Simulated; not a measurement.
The numbers below are computed, except where a source is named.
Species: Se2+. Configuration: [Ar] 3d10 4s1 4p3 (not the ground configuration).

Code: a radial shooting solver on a logarithmic mesh with Libxc functionals. Model: Dirac Kohn-Sham, PBE, spin-unpolarised, spherical densities, point nucleus; open shells fill j = l - 1/2 first.

Energy parts (eV):
part                       energy
total                  -66083.785
kinetic                 67670.113
electron-nucleus      -158812.986
Hartree                 27432.141
exchange-correlation    -2373.053

Orbitals (lengths in bohr, moments of r in powers of bohr; r(90%) holds 90 % of the orbital's charge):
| orbital | occ. | eigenvalue (eV) | r(90%) |
|---|---|---|---|
| 1s1/2 | 2 | -12525.60 | 0.0788 |
| 2s1/2 | 2 | -1630.795 | 0.303 |
| 2p1/2 | 2 | -1465.476 | 0.276 |
| 2p3/2 | 4 | -1423.711 | 0.281 |
| 3s1/2 | 2 | -237.6432 | 0.855 |
| 3p1/2 | 2 | -181.0950 | 0.891 |
| 3p3/2 | 4 | -175.2168 | 0.907 |
| 3d3/2 | 4 | -77.7532 | 1.04 |
| 3d5/2 | 6 | -76.8544 | 1.04 |
| 4s1/2 | 1 | -38.3908 | 2.47 |
| 4p1/2 | 2 | -26.4582 | 2.91 |
| 4p3/2 | 1 | -25.9312 | 2.95 |

The highest occupied level is 4p3/2 at -25.931 eV. Summed over all electrons, <r^2> = 24.85 bohr^2, which gives a Langevin (diamagnetic) susceptibility term of -19.7 x 10^-6 cm^3/mol. The density falls to 0.001 e/bohr^3 at r = 3.65 bohr.

The run behind this took 0.16 s on one thread (processor not recorded).
